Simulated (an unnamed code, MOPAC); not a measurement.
System: ZnCl (charge +1, singlet). SMILES: [Cl][Zn+]
Geometry: optimised at B3LYP-D3(BJ)/def2-TZVP (unnamed code).

Unscaled harmonic wavenumbers (cm⁻¹) in rising order, each level at its own minimum reached from this structure; the order of modes can differ between levels, and a negative number is imaginary. B3LYP-D3(BJ)/def2-TZVP (unnamed code): 441.

AM1 (MOPAC): 481. Zero-point energy 0.7 against 0.6 kcal/mol; where all levels lie over 400 cm⁻¹, the wavenumbers are on average 1.091 times those of B3LYP-D3(BJ)/def2-TZVP.

B3LYP/6-31G* with LANL2DZ past Ar (unnamed code): 414. Zero-point energy 0.6 against 0.6 kcal/mol; where all levels lie over 400 cm⁻¹, the wavenumbers are on average 0.939 times those of B3LYP-D3(BJ)/def2-TZVP.
